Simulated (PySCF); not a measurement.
3-methylbenzaldehyde, C8H8O.
Atom-mapped SMILES: `[CH3:1][c:2]1[cH:3][cH:4][cH:5][c:6]([CH:7]=[O:8])[cH:9]1` (hydrogens: H10, H11, H12 on C1; H13 on C3; H14 on C4; H15 on C5; H16 on C7; H17 on C9)

Geometry (PBE0-D3(BJ)/def2-SVP, Å), atoms numbered from 1 in this order:
```
atom  x, y, z in Å
C1    -2.4057   -1.1326   -0.0199
C2    -1.1244   -0.3499   -0.0309
C3    -1.1154    1.0207   -0.3198
C4     0.0754    1.7495   -0.3621
C5     1.2881    1.1198   -0.1128
C6     1.2997   -0.2483    0.1825
C7     2.5800   -0.9364    0.4570
O8     3.6613   -0.4042    0.4438
C9     0.1028   -0.9687    0.2224
H10   -2.3261   -2.0278    0.6128
H11   -3.2458   -0.5264    0.3483
H12   -2.6681   -1.4709   -1.0360
H13   -2.0637    1.5295   -0.5145
H14    0.0477    2.8178   -0.5886
H15    2.2380    1.6581   -0.1344
H16    2.4771   -2.0288    0.6874
H17    0.1335   -2.0374    0.4584
```

All values: PBE0/def2-SVPD (PySCF, non-relativistic), on one gas-phase PBE0-D3(BJ)/def2-SVP geometry that isn't relaxed in the solvent. The solvent is an IEF-PCM continuum (cavity from Bondi-type radii × 1.2), and excitations are vertical TDDFT with non-equilibrium linear response and a frozen core. Specific hydrogen bonds and non-electrostatic terms are outside this model.

```
run  E − E(gas) (kcal/mol)  HOMO (eV)  HOMO–LUMO gap (eV)  dipole (D)  lowest singlet (eV)  static polarisability (au)
gas                   0.00      -7.44                5.53        3.93                 3.74                        98.2
  P                  -2.66      -7.36                5.46        4.53                 3.81                       114.3
  Q                  -6.14      -7.32                5.39        5.31                 3.90                       139.6
```

**Question.** The runs were made in benzene and water. Which run belongs to which solvent?

**Answer.** P = benzene, Q = water. The dielectric constants are 2.271 (benzene), 78.36 (water), and the energy falls further as ε rises. The optical constants n² used for the excitations are 2.25, 1.78 in the same order. In this model the ground state sees the solvent through ε alone.

**Question.** How constant is the ratio of the lowering to (ε − 1)/(2ε + 1)?

**Answer.** 
```tsv
solvent	(ε − 1)/(2ε + 1)	E − E(gas) (kcal/mol)	ratio (kcal/mol)	polarisation term (kcal/mol)
benzene	0.229	-2.66	-11.6	-2.92
water	0.490	-6.14	-12.5	-7.58
```

The ratio changes by +7.9 % in size from benzene to water. The polarisation term is half the interaction of the solute with the induced surface charges.

Run times: 3 timed runs behind this (TDDFT PBE0/def2-SVPD; inputs of 17 atoms) took 2 to 2.4 min of wall time each, on one thread (processor not recorded).
